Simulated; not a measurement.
Reaction: H3BO (borinic acid, SMILES BO) → H2BO (SMILES O[BH], doublet) + H (doublet) (the B-H bond breaks)
Each species at its own B3LYP-D3(BJ)/def2-TZVP minimum.

Quantity: bond dissociation energy (enthalpy at 298 K, B3LYP-D3(BJ) rigid-rotor harmonic-oscillator terms), in kcal/mol. Open shells are spin-unrestricted; no spin-orbit coupling. CBS(X,Y): correlation extrapolated as X^-3, Hartree-Fock from the larger set (Q,5: extrapolated as (X+1)exp(-9√X)). A bracket is a step between two methods taken in the basis named. Functionals run without relativity, which enters their misses. Double hybrids freeze cores in their MP2 part. 'core' is core correlation in cc-pwCVTZ, 'X2C' scalar relativity in cc-pVTZ-DK, both at CCSD(T). For partners of very few electrons the exact lower level stands in for a higher one.

CCSD(T)/CBS(cc-pVQZ,cc-pV5Z) + [CCSDT(Q) - CCSD(T)]/cc-pVTZ + [CCSDTQ - CCSDT(Q)]/cc-pVDZ + core + X2C gives 105.7 kcal/mol.

How far off this value is PBE/def2-TZVPD, in which direction, and which of these levels come nearer: r2SCAN/def2-TZVPD, B3LYP/def2-TZVPD, PBE0/def2-TZVPD, wB97M-V/def2-TZVPD, B2PLYP/def2-TZVPD, CCSD(T)/CBS(cc-pVQZ,cc-pV5Z) + core + X2C?

PBE gives 99.8 kcal/mol, 5.9 kcal/mol below it. Differences of the others: r2SCAN/def2-TZVPD -5.9; B3LYP/def2-TZVPD -1.9; PBE0/def2-TZVPD -5.1; wB97M-V/def2-TZVPD 0.4; B2PLYP/def2-TZVPD -2.2; CCSD(T)/CBS(cc-pVQZ,cc-pV5Z) + core + X2C 0.1 kcal/mol. Nearer than PBE: B3LYP/def2-TZVPD, PBE0/def2-TZVPD, wB97M-V/def2-TZVPD, B2PLYP/def2-TZVPD, CCSD(T)/CBS(cc-pVQZ,cc-pV5Z) + core + X2C.
